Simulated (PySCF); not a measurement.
Isomers of C8H18GaN, from PBE0-D3(BJ)/def2-SVP geometry optimisation, gas phase (PySCF 2.14.0). One conformer each, no zero-point energy, no frequencies.

Question: Which is lower in electronic energy at this level?
A. `CC#[N]->[Ga]([CH2]C)([CH2]C)[CH2]C` (Ga(NCMe)Et3): A = 844.2, B = 661.1, C = 658.8 MHz, dipole 6.72 D
B. `[CH2:1]=[CH:2][CH2:3][C@@H:4]1[CH2:5][CH2:6][GaH2-:7][N+:8]1([CH3:9])[CH3:10]` with C1–C2–C3–C4 119°, C2–C3–C4–C5 -72°, C3–C4–C5–C6 176°, C4–C5–C6–Ga7 38°, C5–C6–Ga7–N8 -12°, C6–Ga7–N8–C9 104°: A = 1695, B = 572.4, C = 487.7 MHz, dipole 4.18 D

Answer: A. That is `CC#[N]->[Ga]([CH2]C)([CH2]C)[CH2]C` (Ga(NCMe)Et3), 5.8 kcal/mol below the other.

```json
{"SMILES": "CC#[N]->[Ga]([CH2]C)([CH2]C)[CH2]C", "mapped SMILES": "–", "E (Eh)": "-2294.08562", "relative (kcal/mol)": "0.0", "relative (kJ/mol)": "0.0", "dipole (D)": "6.72"}
{"SMILES": "C=CC[C@@H]1C[CH2][GaH2-][N+]1(C)C", "mapped SMILES": "[CH2:1]=[CH:2][CH2:3][C@@H:4]1[CH2:5][CH2:6][GaH2-:7][N+:8]1([CH3:9])[CH3:10]", "E (Eh)": "-2294.07630", "relative (kcal/mol)": "5.8", "relative (kJ/mol)": "24.5", "dipole (D)": "4.18"}
```

Cost: of two timed runs behind this (PBE0-D3(BJ)/def2-SVP geometry optimisation; inputs of 28 atoms), the shorter took 3.2 min of wall time and the longer 12 min, on 1 to 2 threads of Arm Neoverse N1 or Intel Xeon 6975P-C. The hosts were shared with other jobs, which can slow a run.
